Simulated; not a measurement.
Final energies of [H6NSi2]+ in kcal/mol relative to the state "singlet", each level at its own relaxed geometry (unnamed code in def2-TZVP; open shells unrestricted; singlets unrestricted at PBE, unrestricted at r2SCAN, unrestricted at B3LYP (VWN5), unrestricted at PBE0). A few starts can't show that the lowest structure is among them.

The multiplicity alone is fixed; the levels may sit in different spatial states of the open shells.

The structure taken as zero, at PBE0/def2-TZVP:

```xyz
9

Si     1.6213    -0.2517    -0.3911
N      0.3353     0.3146     0.4481
Si    -1.4290     0.0597     0.1107
H      1.3561    -1.0765    -1.5760
H      2.9790     0.0800     0.0635
H      0.5380     0.8844     1.2665
H     -1.9809    -0.6268     1.2937
H     -1.4147    -0.7826    -1.1037
H     -2.0051     1.3990    -0.1116
```
Charge +1, spin multiplicity 1.

```
state            ends at PBE0 as   PBE  r2SCAN  B3LYP (VWN5)  PBE0
-------  -----------------------  ----  ------  ------------  ----
singlet  bonds of the start (Cs)   0.0     0.0           0.0   0.0
triplet  bonds of the start (Cs)  59.1    57.5          62.3  61.0
```
